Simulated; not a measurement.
Values are calculated unless marked as measured or tabulated.
Dispersion coefficients C6 (hartree bohr^6) between ground-configuration atoms and ions, from the Casimir-Polder integral (3/pi) of alpha_A(iw) alpha_B(iw). Code: a radial shooting solver on a logarithmic mesh with Libxc functionals. Model: scalar-relativistic Kohn-Sham, LB94 model potential, spin-polarised, spherical densities, finite nucleus; open shells are filled with parallel spins first (spin-orbit coupling, left out, can overturn this in heavy ions); Fermi nuclear charge, rms radius of each element as measured or else 0.836 A^(1/3) + 0.57 fm. Response by self-consistent Sternheimer equations with the Hartree and adiabatic LDA kernel, the relativistic mass of each level held fixed and spin-orbit coupling left out. For heavy and open-shell atoms this level of theory can miss by tens of per cent.

C6     Sb+     Sc    Si+    Nb+    Bi+     Db
Sb+  182.9
Sc   391.3   1075
Si+  129.0  291.9  92.94
Nb+  164.2  360.1  115.9  148.1
Bi+  201.6  425.9  141.4  181.1  222.7
Db   358.0  840.1  257.5  324.0  392.9  724.0

Static polarisabilities (bohr^3): Sb+ ([Kr] 4d10 5s2 5p2) 23.02, Sc ([Ar] 3d1 4s2) 96.58, Si+ ([Ne] 3s2 3p1) 18.15, Nb+ ([Kr] 4d4) 23.16, Bi+ ([Hg] 6p2) 24.89, Db ([Rn] 5f14 6d3 7s2) 59.37. The combination rule 2 Ca Cb / ((alpha_b/alpha_a) Ca + (alpha_a/alpha_b) Cb) gives 363.8 for Sc-Nb+, against 360.1 from the integral.

Cost: 6 timed runs behind this needed 0.5 to 2.8 s of wall time each (median 1.3 s), on one thread (processor not recorded).
